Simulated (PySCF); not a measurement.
C3H8BFO. Atoms are numbered in the order given.

```xyz
14

C      2.4509     0.2521     0.1291
O      1.2414    -0.4199     0.3548
B      0.0193     0.0321    -0.0151
C     -0.2394     1.3926    -0.7616
C     -1.1608    -0.9532     0.3745
F     -2.4061    -0.4843     0.0053
H      2.3137     1.2006    -0.4132
H      3.1234    -0.3942    -0.4562
H      2.9371     0.4653     1.0940
H      0.2755     1.4196    -1.7373
H     -1.3132     1.5414    -0.9371
H      0.1398     2.2525    -0.1837
H     -0.9971    -1.9415    -0.0965
H     -1.1564    -1.1350     1.4664
```
Charge 0, spin multiplicity 1.

Geometry optimised at PBE0-D3(BJ)/def2-SVP. The geometry has at least one imaginary mode, so it is a saddle point at that level. The structure was generated by enumeration, and PubChem lists no compound with its InChIKey, so it may never have been made. The values are those of a single conformer.

Calculation: PBE/def2-TZVP (PySCF).

ESP charges are fitted to the potential on shells at 1.4 to 2.0 van der Waals radii. Atomic charges (e):

```json
[
 {"atom": "C1", "meta-Löwdin": "-0.14", "ESP fit": "-0.16", "Mulliken": "-0.21", "Löwdin": "…", "IAO": "-0.22"},
 {"atom": "O2", "meta-Löwdin": "-0.32", "ESP fit": "-0.42", "Mulliken": "-0.20", "Löwdin": "0.39", "IAO": "-0.34"},
 {"atom": "B3", "meta-Löwdin": "0.30", "ESP fit": "0.70", "Mulliken": "0.10", "Löwdin": "-0.71", "IAO": "0.37"},
 {"atom": "C4", "meta-Löwdin": "-0.49", "ESP fit": "-0.72", "Mulliken": "-0.49", "Löwdin": "…", "IAO": "-0.61"},
 {"atom": "C5", "meta-Löwdin": "-0.05", "ESP fit": "-0.20", "Mulliken": "0.02", "Löwdin": "-0.28", "IAO": "-0.13"},
 {"atom": "F6", "meta-Löwdin": "-0.31", "ESP fit": "-0.19", "Mulliken": "-0.22", "Löwdin": "0.11", "IAO": "-0.32"},
 {"atom": "H7", "meta-Löwdin": "0.11", "ESP fit": "0.08", "Mulliken": "0.11", "Löwdin": "0.12", "IAO": "0.13"},
 {"atom": "H8", "meta-Löwdin": "0.12", "ESP fit": "0.12", "Mulliken": "0.13", "Löwdin": "0.12", "IAO": "0.15"},
 {"atom": "H9", "meta-Löwdin": "0.12", "ESP fit": "0.12", "Mulliken": "0.13", "Löwdin": "0.12", "IAO": "0.15"},
 {"atom": "H10", "meta-Löwdin": "0.13", "ESP fit": "0.17", "Mulliken": "0.13", "Löwdin": "…", "IAO": "0.16"},
 {"atom": "H11", "meta-Löwdin": "0.14", "ESP fit": "0.16", "Mulliken": "0.15", "Löwdin": "…", "IAO": "0.17"},
 {"atom": "H12", "meta-Löwdin": "0.13", "ESP fit": "0.17", "Mulliken": "0.13", "Löwdin": "…", "IAO": "0.16"},
 {"atom": "H13", "meta-Löwdin": "0.12", "ESP fit": "0.09", "Mulliken": "0.11", "Löwdin": "…", "IAO": "0.15"},
 {"atom": "H14", "meta-Löwdin": "0.12", "ESP fit": "0.09", "Mulliken": "0.11", "Löwdin": "…", "IAO": "0.15"}
]
```

Q: Fill in the missing entries. (An estimate is asked for; the answer gives what the named calculation found.)

A: 
- C1, Löwdin: -0.32
- C4, Löwdin: -0.27
- H10, Löwdin: 0.15
- H11, Löwdin: 0.15
- H12, Löwdin: 0.15
- H13, Löwdin: 0.15
- H14, Löwdin: 0.15

Computed Mayer and Wiberg (Löwdin basis) orders of the bonds:
```csv
bond,Mayer,Wiberg
C1–O2,0.94,1.43
O2–B3,1.36,1.87
B3–C4,1.04,1.31
B3–C5,1.03,1.20
C5–F6,0.98,1.65
C1–H7,0.97,0.91
C1–H8,0.97,0.93
C1–H9,0.97,0.93
C4–H10,0.94,0.85
C4–H11,0.95,0.85
C4–H12,0.94,0.85
C5–H13,0.92,0.84
C5–H14,0.92,0.84
```
